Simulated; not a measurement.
**Nudged elastic band run: BF3H3N**

input.yaml

```yaml
crystal:
  periodic: [false, false, false]
  atoms:
    - { symbol: B, position_ang: [0.030252, -0.131882, 0.175047] }
    - { symbol: F, position_ang: [0.209087, 0.664602, 1.25642] }
    - { symbol: F, position_ang: [1.062678, -0.124547, -0.702324] }
    - { symbol: F, position_ang: [-1.192778, -0.029929, -0.39901] }
    - { symbol: "N", position_ang: [0.050443, -1.686996, 0.810407] }
    - { symbol: H, position_ang: [-0.0978, -2.364942, 0.079233] }
    - { symbol: H, position_ang: [0.93904, -1.873851, 1.248223] }
    - { symbol: H, position_ang: [-0.677323, -1.791955, 1.500003] }
basis:
  gaussian: { orbitals: def2-SVP }
hamiltonian:
  xc: hf
neb:
  order_check: false
  images: 5
  f_tol: 0.05
  max_iterations: 60
  optimiser: fire
  climbing: immediate
  final_atoms:
    - { symbol: B, position_ang: [0.11229527, -0.61090194, -0.50121074] }
    - { symbol: F, position_ang: [-0.40238527, 0.08115269, 2.66976515] }
    - { symbol: F, position_ang: [1.18127984, 0.08767676, -0.79663881] }
    - { symbol: F, position_ang: [-1.02380116, -0.29017828, -1.07078621] }
    - { symbol: "N", position_ang: [0.1780341, -1.66832406, 0.42768239] }
    - { symbol: H, position_ang: [-0.57346877, -2.32702409, 0.48705525] }
    - { symbol: H, position_ang: [1.06704503, -2.04573089, 0.69109605] }
    - { symbol: H, position_ang: [-0.21540003, -0.56617019, 2.06103592] }
  initial_path:
    images:
      - { positions_ang: [[0.030252, -0.131882, 0.175047], [0.209087, 0.664602, 1.25642], [1.062678, -0.124547, -0.702324], [-1.192778, -0.029929, -0.39901], [0.050443, -1.686996, 0.810407], [-0.0978, -2.364942, 0.079233], [0.93904, -1.873851, 1.248223], [-0.677323, -1.791955, 1.500003]] }
      - { positions_ang: [[0.00420812, -0.09334133, 0.1090121], [0.13340804, 0.45270001, 1.38630113], [1.06917633, -0.0783764, -0.7030448], [-1.19571511, -0.04734498, -0.48631808], [0.07176645, -1.70764524, 0.74177632], [-0.19205734, -2.42399688, 0.08787868], [0.86019442, -1.89877227, 1.32002412], [-0.4273819, -1.54272291, 1.51236953]] }
      - { positions_ang: [[-0.02183577, -0.05480066, 0.04297721], [0.05772907, 0.24079803, 1.51618225], [1.07567466, -0.03220581, -0.7037656], [-1.19865223, -0.06476097, -0.57362616], [0.0930899, -1.72829449, 0.67314564], [-0.28631468, -2.48305175, 0.09652436], [0.78134885, -1.92369355, 1.39182525], [-0.1774408, -1.29349081, 1.52473606]] }
      - { positions_ang: [[-0.04787965, -0.01625999, -0.02305769], [-0.01794989, 0.02889604, 1.64606338], [1.08217299, 0.01396479, -0.70448641], [-1.20158934, -0.08217695, -0.66093425], [0.11441335, -1.74894373, 0.60451496], [-0.38057202, -2.54210663, 0.10517004], [0.70250327, -1.94861482, 1.46362637], [0.0725003, -1.04425872, 1.53710259]] }
      - { positions_ang: [[0.00551199, -0.21447397, -0.18244204], [-0.14609502, 0.04631492, 1.9872973], [1.11520861, 0.03853544, -0.73520387], [-1.14232662, -0.15151073, -0.79755157], [0.13562026, -1.72207051, 0.54557077], [-0.44487094, -2.47041245, 0.23246511], [0.82401719, -1.98098684, 1.20611627], [-0.02346648, -0.88489587, 1.71174704]] }
      - { positions_ang: [[0.05890363, -0.41268796, -0.34182639], [-0.27424015, 0.06373381, 2.32853123], [1.14824422, 0.0631061, -0.76592134], [-1.08306389, -0.2208445, -0.93416889], [0.15682718, -1.69519728, 0.48662658], [-0.50916985, -2.39871827, 0.35976018], [0.94553111, -2.01335886, 0.94860616], [-0.11943325, -0.72553303, 1.88639148]] }
      - { positions_ang: [[0.11229527, -0.61090194, -0.50121074], [-0.40238527, 0.08115269, 2.66976515], [1.18127984, 0.08767676, -0.79663881], [-1.02380116, -0.29017828, -1.07078621], [0.1780341, -1.66832406, 0.42768239], [-0.57346877, -2.32702409, 0.48705525], [1.06704503, -2.04573089, 0.69109605], [-0.21540003, -0.56617019, 2.06103592]] }
```

Run as:

```bash
$ dft run input.yaml --threads 1 --pin off --max-ram 2048MiB --backend cpu --events-out ev --progress --plain --runs-dir out
```

Output, in part (warnings, iteration lines, the closing report on the highest movable image, with atoms numbered from 0):

```
NEB end point (image 0): max|allowed force component| = 1.512e-3 eV/Å (the criterion of neb.relax_end_points is 1.000e-2)
NEB end point (image 6): max|allowed force component| = 1.751e-3 eV/Å (the criterion of neb.relax_end_points is 1.000e-2)
NEB iter   1: max|band force component| = 7.324e0 eV/Å  barrier→ = 6.2975 eV  barrier← = 5.1357 eV  CI = image 3  Δτ_max = 0.1078 Å  (246 SCF iters)
NEB iter   2: max|band force component| = 5.218e0 eV/Å  barrier→ = 4.6665 eV  barrier← = 3.5047 eV  CI = image 3  Δτ_max = 0.0762 Å  (176 SCF iters)
NEB iter   3: max|band force component| = 3.379e0 eV/Å  barrier→ = 3.8601 eV  barrier← = 2.6983 eV  CI = image 3  Δτ_max = 0.0511 Å  (176 SCF iters)
NEB iter   4: max|band force component| = 2.634e0 eV/Å  barrier→ = 3.4104 eV  barrier← = 2.2486 eV  CI = image 3  Δτ_max = 0.0424 Å  (178 SCF iters)
NEB iter   5: max|band force component| = 1.875e0 eV/Å  barrier→ = 3.1425 eV  barrier← = 1.9807 eV  CI = image 3  Δτ_max = 0.0375 Å  (178 SCF iters)
NEB iter   6: max|band force component| = 2.175e0 eV/Å  barrier→ = 2.9662 eV  barrier← = 1.8044 eV  CI = image 3  Δτ_max = 0.0352 Å  (181 SCF iters)
NEB iter   7: max|band force component| = 1.559e0 eV/Å  barrier→ = 2.8433 eV  barrier← = 1.6815 eV  CI = image 3  Δτ_max = 0.0309 Å  (180 SCF iters)
NEB iter   8: max|band force component| = 1.751e0 eV/Å  barrier→ = 2.7533 eV  barrier← = 1.5915 eV  CI = image 3  Δτ_max = 0.0285 Å  (179 SCF iters)
NEB iter   9: max|band force component| = 1.242e0 eV/Å  barrier→ = 2.6845 eV  barrier← = 1.5227 eV  CI = image 3  Δτ_max = 0.0246 Å  (181 SCF iters)
NEB iter  10: max|band force component| = 1.426e0 eV/Å  barrier→ = 2.6295 eV  barrier← = 1.4677 eV  CI = image 3  Δτ_max = 0.0223 Å  (184 SCF iters)
NEB iter  11: max|band force component| = 1.005e0 eV/Å  barrier→ = 2.5836 eV  barrier← = 1.4218 eV  CI = image 3  Δτ_max = 0.0198 Å  (183 SCF iters)
NEB iter  12: max|band force component| = 1.174e0 eV/Å  barrier→ = 2.5445 eV  barrier← = 1.3827 eV  CI = image 3  Δτ_max = 0.0180 Å  (183 SCF iters)
NEB iter  13: max|band force component| = 8.822e-1 eV/Å  barrier→ = 2.5105 eV  barrier← = 1.3487 eV  CI = image 3  Δτ_max = 0.0164 Å  (184 SCF iters)
NEB iter  14: max|band force component| = 9.858e-1 eV/Å  barrier→ = 2.4808 eV  barrier← = 1.3190 eV  CI = image 3  Δτ_max = 0.0150 Å  (182 SCF iters)
NEB iter  15: max|band force component| = 7.937e-1 eV/Å  barrier→ = 2.4547 eV  barrier← = 1.2929 eV  CI = image 3  Δτ_max = 0.0140 Å  (183 SCF iters)
NEB iter  16: max|band force component| = 8.446e-1 eV/Å  barrier→ = 2.4319 eV  barrier← = 1.2701 eV  CI = image 3  Δτ_max = 0.0129 Å  (182 SCF iters)
NEB iter  17: max|band force component| = 7.405e-1 eV/Å  barrier→ = 2.4117 eV  barrier← = 1.2499 eV  CI = image 3  Δτ_max = 0.0122 Å  (184 SCF iters)
NEB iter  18: max|band force component| = 7.370e-1 eV/Å  barrier→ = 2.3939 eV  barrier← = 1.2321 eV  CI = image 3  Δτ_max = 0.0232 Å  (185 SCF iters)
NEB iter  19: max|band force component| = 6.583e-1 eV/Å  barrier→ = 2.3624 eV  barrier← = 1.2006 eV  CI = image 3  Δτ_max = 0.0329 Å  (184 SCF iters)
NEB iter  20: max|band force component| = 6.479e-1 eV/Å  barrier→ = 2.3243 eV  barrier← = 1.1625 eV  CI = image 3  Δτ_max = 0.0407 Å  (182 SCF iters)
NEB iter  21: max|band force component| = 4.753e-1 eV/Å  barrier→ = 2.2864 eV  barrier← = 1.1246 eV  CI = image 3  Δτ_max = 0.0491 Å  (180 SCF iters)
NEB iter  22: max|band force component| = 4.769e-1 eV/Å  barrier→ = 2.2559 eV  barrier← = 1.0941 eV  CI = image 3  Δτ_max = 0.0550 Å  (181 SCF iters)
NEB iter  23: max|band force component| = 4.290e-1 eV/Å  barrier→ = 2.2341 eV  barrier← = 1.0723 eV  CI = image 3  Δτ_max = 0.0640 Å  (181 SCF iters)
NEB iter  24: max|band force component| = 3.272e-1 eV/Å  barrier→ = 2.2195 eV  barrier← = 1.0577 eV  CI = image 3  Δτ_max = 0.0728 Å  (179 SCF iters)
NEB iter  25: max|band force component| = 5.498e-1 eV/Å  barrier→ = 2.2033 eV  barrier← = 1.0415 eV  CI = image 3  Δτ_max = 0.0750 Å  (179 SCF iters)
NEB iter  26: max|band force component| = 1.076e0 eV/Å  barrier→ = 2.1695 eV  barrier← = 1.0077 eV  CI = image 3  Δτ_max = 0.0292 Å  (179 SCF iters)
NEB iter  27: max|band force component| = 2.495e0 eV/Å  barrier→ = 2.1677 eV  barrier← = 1.0059 eV  CI = image 3  Δτ_max = 0.0174 Å  (180 SCF iters)
NEB iter  28: max|band force component| = 5.222e-1 eV/Å  barrier→ = 2.1648 eV  barrier← = 1.0030 eV  CI = image 3  Δτ_max = 0.0189 Å  (180 SCF iters)
NEB iter  29: max|band force component| = 1.941e0 eV/Å  barrier→ = 2.1658 eV  barrier← = 1.0040 eV  CI = image 3  Δτ_max = 0.0033 Å  (181 SCF iters)
NEB iter  30: max|band force component| = 1.533e0 eV/Å  barrier→ = 2.1651 eV  barrier← = 1.0033 eV  CI = image 3  Δτ_max = 0.0060 Å  (185 SCF iters)
NEB iter  31: max|band force component| = 8.030e-1 eV/Å  barrier→ = 2.1643 eV  barrier← = 1.0025 eV  CI = image 3  Δτ_max = 0.0073 Å  (185 SCF iters)
NEB iter  32: max|band force component| = 3.273e-1 eV/Å  barrier→ = 2.1636 eV  barrier← = 1.0018 eV  CI = image 3  Δτ_max = 0.0006 Å  (183 SCF iters)
NEB iter  33: max|band force component| = 3.182e-1 eV/Å  barrier→ = 2.1634 eV  barrier← = 1.0016 eV  CI = image 3  Δτ_max = 0.0013 Å  (184 SCF iters)
NEB iter  34: max|band force component| = 3.002e-1 eV/Å  barrier→ = 2.1632 eV  barrier← = 1.0014 eV  CI = image 3  Δτ_max = 0.0019 Å  (183 SCF iters)
NEB iter  35: max|band force component| = 2.739e-1 eV/Å  barrier→ = 2.1627 eV  barrier← = 1.0009 eV  CI = image 3  Δτ_max = 0.0024 Å  (184 SCF iters)
NEB iter  36: max|band force component| = 2.402e-1 eV/Å  barrier→ = 2.1621 eV  barrier← = 1.0003 eV  CI = image 3  Δτ_max = 0.0029 Å  (184 SCF iters)
NEB iter  37: max|band force component| = 2.152e-1 eV/Å  barrier→ = 2.1614 eV  barrier← = 0.9996 eV  CI = image 3  Δτ_max = 0.0034 Å  (184 SCF iters)
NEB iter  38: max|band force component| = 2.076e-1 eV/Å  barrier→ = 2.1604 eV  barrier← = 0.9986 eV  CI = image 3  Δτ_max = 0.0041 Å  (184 SCF iters)
NEB iter  39: max|band force component| = 1.975e-1 eV/Å  barrier→ = 2.1590 eV  barrier← = 0.9972 eV  CI = image 3  Δτ_max = 0.0048 Å  (185 SCF iters)
NEB iter  40: max|band force component| = 1.849e-1 eV/Å  barrier→ = 2.1573 eV  barrier← = 0.9955 eV  CI = image 3  Δτ_max = 0.0054 Å  (184 SCF iters)
NEB iter  41: max|band force component| = 1.699e-1 eV/Å  barrier→ = 2.1551 eV  barrier← = 0.9933 eV  CI = image 3  Δτ_max = 0.0058 Å  (185 SCF iters)
NEB iter  42: max|band force component| = 1.531e-1 eV/Å  barrier→ = 2.1525 eV  barrier← = 0.9907 eV  CI = image 3  Δτ_max = 0.0070 Å  (184 SCF iters)
NEB iter  43: max|band force component| = 1.345e-1 eV/Å  barrier→ = 2.1499 eV  barrier← = 0.9881 eV  CI = image 3  Δτ_max = 0.0083 Å  (183 SCF iters)
NEB iter  44: max|band force component| = 1.414e-1 eV/Å  barrier→ = 2.1475 eV  barrier← = 0.9857 eV  CI = image 3  Δτ_max = 0.0096 Å  (183 SCF iters)
NEB iter  45: max|band force component| = 1.343e-1 eV/Å  barrier→ = 2.1457 eV  barrier← = 0.9839 eV  CI = image 3  Δτ_max = 0.0108 Å  (181 SCF iters)
NEB iter  46: max|band force component| = 1.084e-1 eV/Å  barrier→ = 2.1444 eV  barrier← = 0.9826 eV  CI = image 3  Δτ_max = 0.0118 Å  (184 SCF iters)
NEB iter  47: max|band force component| = 1.171e-1 eV/Å  barrier→ = 2.1432 eV  barrier← = 0.9814 eV  CI = image 3  Δτ_max = 0.0136 Å  (184 SCF iters)
NEB iter  48: max|band force component| = 1.390e-1 eV/Å  barrier→ = 2.1412 eV  barrier← = 0.9794 eV  CI = image 3  Δτ_max = 0.0163 Å  (183 SCF iters)
NEB iter  49: max|band force component| = 1.526e-1 eV/Å  barrier→ = 2.1383 eV  barrier← = 0.9765 eV  CI = image 3  Δτ_max = 0.0188 Å  (183 SCF iters)
NEB iter  50: max|band force component| = 1.732e-1 eV/Å  barrier→ = 2.1364 eV  barrier← = 0.9746 eV  CI = image 3  Δτ_max = 0.0209 Å  (183 SCF iters)
NEB iter  51: max|band force component| = 1.151e-1 eV/Å  barrier→ = 2.1368 eV  barrier← = 0.9750 eV  CI = image 3  Δτ_max = 0.0031 Å  (182 SCF iters)
NEB iter  52: max|band force component| = 9.044e-2 eV/Å  barrier→ = 2.1362 eV  barrier← = 0.9744 eV  CI = image 3  Δτ_max = 0.0053 Å  (185 SCF iters)
NEB iter  53: max|band force component| = 7.656e-2 eV/Å  barrier→ = 2.1351 eV  barrier← = 0.9733 eV  CI = image 3  Δτ_max = 0.0062 Å  (184 SCF iters)
NEB iter  54: max|band force component| = 8.896e-2 eV/Å  barrier→ = 2.1341 eV  barrier← = 0.9723 eV  CI = image 3  Δτ_max = 0.0057 Å  (183 SCF iters)
NEB iter  55: max|band force component| = 9.834e-2 eV/Å  barrier→ = 2.1338 eV  barrier← = 0.9720 eV  CI = image 3  Δτ_max = 0.0023 Å  (184 SCF iters)
NEB iter  56: max|band force component| = 8.630e-2 eV/Å  barrier→ = 2.1338 eV  barrier← = 0.9720 eV  CI = image 3  Δτ_max = 0.0017 Å  (184 SCF iters)
NEB iter  57: max|band force component| = 1.018e-1 eV/Å  barrier→ = 2.1337 eV  barrier← = 0.9719 eV  CI = image 3  Δτ_max = 0.0006 Å  (184 SCF iters)
NEB iter  58: max|band force component| = 4.917e-2 eV/Å  barrier→ = 2.1337 eV  barrier← = 0.9719 eV  CI = image 3  Δτ_max = 0.0000 Å  (476 SCF iters)
Total energy: -10314.28625863 eV, -379.0430287303 hartree
Atom 0 at     0.035860    -0.397770    -0.004979 Å, force     0.001022    -0.005685    -0.007334 eV/Å
Atom 1 at    -0.256065     0.246825     1.563428 Å, force    -0.025046     0.043119     0.043674 eV/Å
Atom 2 at     1.170247     0.144635    -0.413603 Å, force     0.007325    -0.013909     0.015989 eV/Å
Atom 3 at    -1.067746    -0.165655    -0.695601 Å, force     0.000098    -0.015033    -0.009422 eV/Å
Atom 4 at     0.125531    -1.743041     0.698419 Å, force    -0.005610    -0.000408    -0.003040 eV/Å
Atom 5 at    -0.581822    -2.414431     0.457795 Å, force     0.020204    -0.010583     0.002650 eV/Å
Atom 6 at     1.035054    -2.168104     0.722365 Å, force    -0.000689    -0.033787    -0.046271 eV/Å
Atom 7 at    -0.137460    -0.841960     1.640176 Å, force     0.002696     0.036286     0.003754 eV/Å
Dipole moment:     0.098297    -0.889697     0.205083 e Å
```

The run converged. Neighbouring images differ by up to 1.9 eV, so the band resolves the path poorly. Another band between the same ends (5 images) ends at a top of the same energy, where a vibrational analysis finds 1 clearly imaginary mode. The orbitals stay closed-shell, which can raise the energy where a bond breaks towards radicals; this wasn't checked here.

Final band (atoms are numbered from 1 in the order of the input):

```csv
image,path coordinate (Å),energy (eV),B1–F2 (Å),N5–H8 (Å),F2–H8 (Å)
0,0.00,0.00,1.35,1.01,2.62
1,0.69,0.02,1.36,1.01,2.43
2,1.39,0.28,1.39,1.01,1.90
3,2.08,2.13,1.72,1.33,1.10
4,2.64,1.38,2.31,1.78,0.92
5,3.19,1.18,2.86,2.02,0.91
6,3.75,1.16,3.29,2.01,0.91
```

The run took 2.6 min on 1 thread of AMD EPYC 9R45 96-Core Processor (Zen 5), on a shared host, peak memory 0.17 GiB.
